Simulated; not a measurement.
Ideal-gas functions of CH4FInSe (`C[Se][InH][F]`) at 800 K and 1 bar, from a frequency run at PBE0-D4/def2-TZVP.

Molar mass 228.82 g/mol, point group Cs (symmetry number 1), electronic degeneracy 1, moments of inertia 113.566, 384.335, 494.688 u Å². Harmonic wavenumbers (cm⁻¹, unscaled): 59, 111, 122, 172, 258, 389, 449, 567, 598, 929, 944, 1314, 1468, 1474, 1887, 3082, 3186, 3192.

Use S(trans) = R[1.5 ln M + 2.5 ln T − 1.1517]; rotational temperatures θ = 24.2544 K / I; S(rot) = R[ln(√π/σ · √(T³/θAθBθC)) + 1.5]; for each mode x = 1.438777 ν̃/T, S = R[x/(eˣ − 1) − ln(1 − e⁻ˣ)] and H = RT x/(eˣ − 1); 1 cm⁻¹ = 0.0119627 kJ/mol; R = 8.31446 J/(mol·K).

**Question.** By hand: the entropy, in J/(mol·K).

**Answer.** Translation 197.1. Rotation: θ = 0.2136, 0.0631, 0.049 K, giving 131.0. Vibration, mode by mode: 26.97, 21.73, 20.94, 18.10, 14.77, 11.45, 10.31, 8.50, 8.10, 4.95, 4.85, 2.86, 2.30, 2.28, 1.26, 0.21, 0.18, 0.18, in all 160.0. Electronic 0.0. Sum 488.1 J/(mol·K).

**Question.** By hand: H − E and G − E in kJ/mol, counted from the electronic energy.

**Answer.** Zero-point energy ½ × 20201 × 0.0119627 = 120.8; thermal vibration 56.2; translation, rotation and pV give 4 RT = 26.6. H − E = 203.6 kJ/mol, and G − E = 203.6 − 800 × 488.1/1000 = -186.9 kJ/mol.

Vibration gives 33 % of the entropy, 69.6 J/(mol·K) of it from the modes under 150 cm⁻¹: soft modes count most, and the harmonic formula is weakest for them. The sum counts one conformer and one mirror image; others add a mixing term.

Wall times of runs on this molecule (8 atoms): PBE0-D4/def2-TZVP vibrational analysis, 2.2 min; PBE0-D4/def2-TZVP relaxation, 2.2 min. They ran on 4 threads of Arm Neoverse V1. The hosts were shared, so the times are rough. The program was a development build.
